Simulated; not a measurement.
Results of a calculation; reference values are marked as such.
Ionisation ladder of francium, from Fr LXVII to Fr LXXXIV. Each ion is in the ground configuration listed by NIST, and IE = E(next ion) - E(this ion). Code: a radial shooting solver on a logarithmic mesh with Libxc functionals. Model: non-relativistic Kohn-Sham, TPSS, spin-polarised, spherical densities, point nucleus; open shells are filled with parallel spins first (spin-orbit coupling, left out, can overturn this in heavy ions); meta-GGA in the generalised Kohn-Sham scheme; relativity is left out, which matters for an element this heavy.

species     configuration  E (hartree)  IE, Delta-SCF (eV)  IE, NIST (eV)    kind  error (eV)
Fr LXVII         [Ar] 3d3  -17843.7739              7537.6           7670  theory      -132.4
Fr LXVIII        [Ar] 3d2  -17566.7736              7700.4           7850  theory      -149.6
Fr LXIX          [Ar] 3d1  -17283.7905              7863.5           8020  theory      -156.5
Fr LXX               [Ar]  -16994.8122              8312.0           8500  theory      -188.0
Fr LXXI      [Ne] 3s2 3p5  -16689.3531              8449.4           8640  theory      -190.6
Fr LXXII     [Ne] 3s2 3p4  -16378.8416              8584.1           8800  theory      -215.9
Fr LXXIII    [Ne] 3s2 3p3  -16063.3833              8766.6           8950  theory      -183.4
Fr LXXIV     [Ne] 3s2 3p2  -15741.2161              8906.6           9890  theory      -983.4
Fr LXXV      [Ne] 3s2 3p1  -15413.9049              9043.6          10070  theory     -1026.4
Fr LXXVI         [Ne] 3s2  -15081.5582              9328.5          10420  theory     -1091.5
Fr LXXVII        [Ne] 3s1  -14738.7406              9473.9          10590  theory     -1116.1
Fr LXXVIII           [Ne]  -14390.5808               21990          22330  theory      -340.3
Fr LXXIX     [He] 2s2 2p5  -13582.4758               22358          22730  theory      -372.4
Fr LXXX      [He] 2s2 2p4  -12760.8509               22715          23170  theory      -454.9
Fr LXXXI     [He] 2s2 2p3  -11926.0869               23212          23570  theory      -358.0
Fr LXXXII    [He] 2s2 2p2  -11073.0616               23588          27060  theory     -3471.6
Fr LXXXIII   [He] 2s2 2p1  -10206.2051               23954          27590  theory     -3635.9
Fr LXXXIV        [He] 2s2   -9325.9096               24467          28260  theory     -3793.0

Reference values: NIST Atomic Spectra Database (exp. = measured, semi-emp. = semi-empirical, theory = theoretical value adopted there). The ionisation energy per charge of the ion left behind rises most, in proportion, at Fr LXXVIII ([Ne]), from 123.04 to 281.92 eV. Relativity is left out here, which matters for elements this heavy. Open shells are spherical and high-spin; term and fine-structure splittings are not resolved.

Run times: 19 timed runs behind this needed 0.05 to 0.39 s of wall time each (median 0.08 s), on one thread (processor not recorded).
